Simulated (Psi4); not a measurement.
Psi4 was given this input:
```
memory 2 GB

molecule mol {
0 1
N    -1.090199    0.195504    0.263220
C     0.048134   -0.049398    0.013786
O     1.145452   -0.105508   -0.338827
H    -1.821018   -0.228081    0.785354
}

set {
  basis 3-21g
  reference rhf
}

energy('mp3')
print_variables()
```

### Question
What is the computed nuclear repulsion energy (MP3/3-21G (Psi4))?

### Answer
59.9963 Eh

### Question
Predict the MP2 correlation energy from MP3/3-21G.

### Answer
-0.3301 Eh

### Question
What total energy does MP3/3-21G give?

### Answer
-167.119119 Ha
